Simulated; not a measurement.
Question: The polonium ion Po+, [Hg] 6p3. Method: non-relativistic Kohn-Sham, exchange-only B88, spin-polarised, spherical densities, point nucleus; computed with a radial shooting solver on a logarithmic mesh with Libxc functionals. Every spin shell is full or empty, so the densities are truly spherical. Functionals are evaluated on that one density, not self-consistently. Rank these orbital-free kinetic functionals by their error against the exact value of the orbitals, and give that value: Thomas-Fermi, von Weizsacker, TF + vW, TF + vW/9, TF + vW/5, LC94, APBEK, revAPBEK, Perdew 92, Thakkar, Pearson, LKT, PG1, DePristo-Kress, Ernzerhof.

Answer: Exact: 20676.3 hartree. From best to worst, with 100 (|E| - |E exact|)/|E exact| (equal figures are ties): LC94 +0.03, APBEK +0.06, DePristo-Kress -0.19, revAPBEK +0.19, Ernzerhof -0.46, Perdew 92 -0.66, TF + vW/9 -0.66, Thakkar -0.78, Pearson -0.81, TF + vW/5 +2.43, Thomas-Fermi -4.53, PG1 +12.18, LKT +15.63, TF + vW +30.29, von Weizsacker -65.18.

Time and hardware: the run behind this needed 0.26 s on one thread (processor not recorded).
